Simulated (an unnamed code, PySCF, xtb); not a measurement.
Energy difference R1 → P1, each structure at its B3LYP-D3(BJ)/def2-TZVP stationary point, reached from a drawn start; harmonic modes at that level show minima.
R1, FH7OSi2 (SMILES F.[SiH3]O[SiH3]) (charge 0, multiplicity 1):
```xyz
11

Si     1.53847     0.07715     0.47533
O     -0.00641    -0.09946    -0.11870
Si    -1.50326     0.51475     0.27229
H      2.41223    -0.79638    -0.32745
H      1.94826     1.49279     0.35037
H      1.55838    -0.31995     1.90005
H     -1.82710     0.15055     1.66886
H     -2.47216    -0.07935    -0.66546
H     -1.47394     1.98760     0.13925
H     -0.07024    -1.17385    -1.47756
F     -0.10413    -1.75376    -2.21689
```
P1, FH7OSi2 (SMILES F[SiH3].O[SiH3]) (charge 0, multiplicity 1):
```xyz
11

Si    -1.8036     0.6892    -0.1638
O     -0.5378     0.4030     0.8735
H     -1.5471     1.8820    -1.0043
H     -1.8986    -0.5192    -1.0027
H     -3.0626     0.9005     0.5889
H     -0.3176     1.0695     1.5290
Si     1.7723    -0.8562    -0.1371
F      3.1114    -1.5602    -0.7018
H      1.2184    -0.0649    -1.2528
H      2.1978    -0.0034     0.9896
H      0.8674    -1.9404     0.2814
```

P less R. No zero-point or thermal terms. One arrangement of each flexible species, with no search for the lowest. No counterpoise correction.

The values were computed with the unnamed code (Gaussian basis) for Hartree–Fock, density functionals and correlated methods; PySCF for the D3/D4 terms; xtb for the GFN methods. Each number belongs to the level named beside it.

One of these levels gives -37.1 kJ/mol for the reaction energy. Name it.
(A) SVWN5/def2-TZVPPD
(B) HF/aug-cc-pV(T+d)Z
(C) GFN2-xTB
(D) revPBE-D3(BJ)/def2-TZVPPD

C, GFN2-xTB. The others give -19.9 (HF/aug-cc-pV(T+d)Z), -7.7 (SVWN5/def2-TZVPPD), -11.7 (revPBE-D3(BJ)/def2-TZVPPD)

The unnamed code is a program for electronic structure.
